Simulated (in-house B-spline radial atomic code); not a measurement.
Ionisation energies along the 50-electron series, configuration [Kr] 4d10 4f4, as differences of self-consistent energies. Dirac energy differences include first-order Breit, QED and recoil terms. NIST's values go from ground level to ground level; the uncertainty of those that are theory runs from under 0.1 % in few-electron ions to several per cent in heavy many-electron ones. Computed with a radial B-spline atomic code at the basis-set limit: Dirac-Hartree-Fock, average of the configuration, finite nuclei.

For ions that NIST doesn't list, the configuration is carried over from the isoelectronic series.

| ion | configuration after | ionisation energy (eV) | IE/(q+1)² (eV) | Breit and QED recoil part (eV) | tabulated value (eV) | computed minus tabulated (eV) |
| --- | --- | --- | --- | --- | --- | --- |
| Th40+ | [Kr] 4d10 4f3 | 1813.3 | 1.0787 | -0.18301 | 1830 | -17 |
| Pa41+ | [Kr] 4d10 4f3 | 1895.8 | 1.0747 | -0.21387 | 1910 | -14 |
| U42+ | [Kr] 4d10 4f3 | 1979.9 | 1.0708 | -0.24665 | 1990 | -10 |
| Np43+ | [Kr] 4d10 4f3 | 2065.8 | 1.067 | -0.2812 | 2070 | -4 |
| Pu44+ | [Kr] 4d10 4f3 | 2153.4 | 1.0634 | -0.31777 | 2150 | 3 |
| Am45+ | [Kr] 4d10 4f3 | 2242.7 | 1.0599 | -0.35623 | 2240 | 3 |
| Cm46+ | [Kr] 4d10 4f3 | 2333.7 | 1.0564 | -0.39663 | 2320 | 14 |
| Bk47+ | [Kr] 4d10 4f3 | 2426.4 | 1.0531 | -0.4391 | 2410 | 16 |
| Cf48+ | [Kr] 4d10 4f3 | 2520.8 | 1.0499 | -0.48365 | 2490 | 31 |
| Es49+ | [Kr] 4d10 4f3 | 2617.0 | 1.0468 | -0.5303 | 2580 | 37 |
| Fm50+ | [Kr] 4d10 4f3 | 2714.8 | 1.0438 | -0.57912 | 2680 | 35 |
| Md51+ | [Kr] 4d10 4f3 | 2814.4 | 1.0408 | -0.63012 | 2760 | 54 |
| No52+ | [Kr] 4d10 4f3 | 2915.6 | 1.0379 | -0.68336 | 2860 | 56 |
| Lr53+ | [Kr] 4d10 4f3 | 3018.6 | 1.0352 | -0.7389 | 2960 | 59 |
| Rf54+ | [Kr] 4d10 4f3 | 3123.2 | 1.0325 | -0.79675 | - | - |
| Db55+ | [Kr] 4d10 4f3 | 3229.6 | 1.0298 | -0.85697 | - | - |
| Sg56+ | [Kr] 4d10 4f3 | 3337.6 | 1.0273 | -0.91962 | - | - |
| Bh57+ | [Kr] 4d10 4f3 | 3447.4 | 1.0248 | -0.98473 | - | - |
| Hs58+ | [Kr] 4d10 4f3 | 3558.9 | 1.0224 | -1.0523 | - | - |

Where a p, d or f electron is removed, the computed value is a mean over both j, so part of the spin-orbit splitting enters the gap to the tabulated one, beside averaging over terms, missing correlation and the tabulated value's own uncertainty.

Timing: 38 timed runs behind this needed 0.54 to 1.9 s of wall time each (median 0.89 s), on one thread (processor not recorded).
